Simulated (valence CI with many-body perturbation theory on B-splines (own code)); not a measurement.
# Hs45+: key properties

Method: relativistic CI+MBPT: three valence electrons over a frozen Dirac-Fock core [Kr] 4d10 4f14, a basis of 9 s, 9 p, 8 d, 6 f, 3 g, 1 h functions for each j, with the one-electron correlation potential Σ1, the two-electron term Σ2, the three-electron term Σ3, Breit, model QED; selected CI, second order for the rest, scaled by the run's own slope (own B-spline code, finite nucleus).

The last digits are not significant, and no measured levels were compared; by estimate large intervals hold to a few tenths of a per cent, small ones and those within an open d or f shell to about a per cent. The list stops below the first excitations out of the core. The start configuration was taken from a lighter ion of the sequence.

Levels are named by their leading jj configuration (3d3/2^4 stands for four electrons in 3d with j = 3/2), which in mixed levels can hold well under half, so a name can repeat and another be missing.

Rates and lifetimes use the calculated energies. Strong lines usually hold to 10 to 20 %, long lifetimes can be off by a factor of two.

Problem. What is the ground level?

Solution. (5s^2 5p1/2) J=1/2, composition 100 % 5s²5p ²P°, g = 0.659.

Problem. Among levels below 2804500 cm⁻¹, which E1 lines absorb most strongly from the ground level?

Solution. to (5s 5p1/2 5p3/2) J=3/2 at 3.850 nm, f = 0.907; to (5s 5p1/2 5p3/2) J=1/2 at 3.842 nm, f = 0.675; to (5s 5p1/2^2) J=1/2 at 11.95 nm, f = 0.126.

Problem. What is the ionisation energy?

Solution. 2017.3 eV.

Problem. Name the longest-lived excited levels whose lifetime is computed, and their main decay.

Solution. (5s^2 5p3/2) J=3/2 at 1724700 cm⁻¹ lives 5.73 ns, mostly by E1 to (5s 5p1/2^2) J=1/2.

Problem. Where does the other parity begin?

Solution. At (5s 5p1/2^2) J=1/2, 836670 cm⁻¹.

Time and hardware: the calculation behind this needed 88 s of wall time on one thread of Arm Neoverse V1. The host was shared with other jobs, which can slow a run.
